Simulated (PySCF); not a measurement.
**Computed vibrations of [Nd(Cp)2]+**

[Nd(Cp)2]+ (singlet in the valence; each metal's 4f electrons, 3 of them, lie in its core potential, out of spins and levels). PySCF 2.14.0, RKS PBE0, Nd lcecp-1-SVP with ECP49, C def2-SVP, H def2-SVP; non-relativistic Hamiltonian with scalar-relativistic core potentials where named; density fitting; no spin-orbit coupling. Central differences of gradients.

```xyz
21

Nd    0.0000    0.0000    0.0000
C     0.0000    1.2069    2.4191
C    -1.1478    0.3730    2.4191
C    -0.7094   -0.9764    2.4191
C     0.7094   -0.9764    2.4191
C     1.1478    0.3730    2.4191
H     0.0000    2.2976    2.4765
H    -2.1852    0.7100    2.4765
H    -1.3505   -1.8588    2.4765
H     1.3505   -1.8588    2.4765
H     2.1852    0.7100    2.4765
C     0.0000   -1.2069   -2.4191
C    -1.1478   -0.3730   -2.4191
C    -0.7094    0.9764   -2.4191
C     0.7094    0.9764   -2.4191
C     1.1478   -0.3730   -2.4191
H     0.0000   -2.2976   -2.4765
H    -2.1852   -0.7100   -2.4765
H    -1.3505    1.8588   -2.4765
H     1.3505    1.8588   -2.4765
H     2.1852   -0.7100   -2.4765
```

Run from Python with OMP_NUM_THREADS=4. Where DIIS fails, smearing, a level shift and second-order steps follow.
It took 2.9 min on 4 threads of Arm Neoverse V2, on a shared host.

(1) What are the harmonic wavenumbers and infrared intensities?

(2) Is this a minimum?

An lcecp potential fixes the number of 4f electrons, so in runs with it no electron can move into or out of that shell.

Answers

(1) Modes are labelled in D5d; negative numbers are unstable modes, those under 60 cm⁻¹ near the noise; a finer grid moves soft modes by up to 10 cm⁻¹.
```tsv
cm⁻¹	km/mol	symmetry
-72	–	e1u
-72	–	e1u
-22	–	a1u
238	0.0	e1u
238	0.0	e1u
248	0.0	a1g
262	0.0	e1g
262	0.0	e1g
306	95.3	a2u
606	0.0	e2u
606	0.0	e2u
618	0.0	e2g
618	0.0	e2g
819	377.3	a2u
822	0.0	a1g
832	0.0	e1g
832	0.0	e1g
832	10.2	e1u
832	10.2	e1u
845	0.0	e2u
845	0.0	e2u
847	0.0	e2g
847	0.0	e2g
921	0.0	e2u
921	0.0	e2u
928	0.0	e2g
928	0.0	e2g
1033	0.0	e1g
1033	0.0	e1g
1033	48.3	e1u
1033	48.3	e1u
1073	0.0	e2u
1073	0.0	e2u
1076	0.0	e2g
1076	0.0	e2g
1160	6.3	a2u
1161	0.0	a1g
1273	0.0	a2g
1273	0.0	a1u
1427	0.0	e2u
1427	0.0	e2u
1435	0.0	e2g
1435	0.0	e2g
1481	5.3	e1u
1481	5.3	e1u
1482	0.0	e1g
1482	0.0	e1g
3231	0.0	e2u
3231	0.0	e2u
3231	0.0	e2g
3231	0.0	e2g
3244	21.2	e1u
3244	21.2	e1u
3245	0.0	e1g
3245	0.0	e1g
3255	5.6	a2u
3256	0.0	a1g
```

(2) No: 2 unstable (and 1 more above −25 cm⁻¹, within the noise); the lowest moves the atoms so:
```
Nd  -0.03 -0.15  0.00
C    0.03  0.16 -0.14
C    0.03  0.16 -0.02
C    0.03  0.16  0.12
C    0.03  0.16  0.10
C    0.03  0.16 -0.06
H    0.03  0.17 -0.26
H    0.03  0.17 -0.04
H    0.03  0.17  0.23
H    0.03  0.17  0.18
H    0.03  0.17 -0.12
C    0.03  0.16 -0.14
C    0.03  0.16 -0.06
C    0.03  0.16  0.10
C    0.03  0.16  0.12
C    0.03  0.16 -0.02
H    0.03  0.17 -0.26
H    0.03  0.17 -0.12
H    0.03  0.17  0.18
H    0.03  0.17  0.23
H    0.03  0.17 -0.04
```
